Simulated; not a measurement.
Results of a calculation; reference values are marked as such.
Neutral californium, 98 electrons, occupied as [Rn] 5f10 7s2. Level of theory: Dirac Kohn-Sham, LDA (Slater exchange, Perdew-Wang correlation), spin-unpolarised, spherical densities, point nucleus; open shells fill j = l - 1/2 first (a radial shooting solver on a logarithmic mesh with Libxc functionals).

Radial electron density D(r) = 4 pi r^2 rho(r):

| r (bohr) | D(r) (e/bohr) |
|---|---|
| 0.002559 | 90.72 |
| 0.003524 | 117.3 |
| 0.004853 | 141.6 |
| 0.006683 | 156.4 |
| 0.009203 | 155.9 |
| 0.01278 | 143.3 |
| 0.01759 | 137.6 |
| 0.02423 | 157.5 |
| 0.03337 | 188.1 |
| 0.04595 | 184.9 |
| 0.06328 | 157.9 |
| 0.08784 | 175.4 |
| 0.121 | 183.7 |
| 0.1666 | 129.9 |
| 0.2294 | 133.8 |
| 0.3159 | 123.4 |
| 0.4351 | 61.48 |
| 0.5992 | 47.98 |
| 0.8318 | 34.93 |
| 1.145 | 19.54 |
| 1.577 | 10.22 |
| 2.172 | 3.831 |
| 2.992 | 1.343 |
| 4.12 | 0.6110 |
| 5.719 | 0.1928 |
| 7.876 | 0.02712 |
| 10.85 | 0.001261 |

D(r) has 4 maxima, at r = 0.00778, 0.0382, 0.108, 0.263 bohr, and minima at 0.0165, 0.0675, 0.189 bohr, inside which lie 2.11, 10.82, 30.26 electrons.

Run time: the run behind this took 0.31 s of wall time on one thread (processor not recorded).
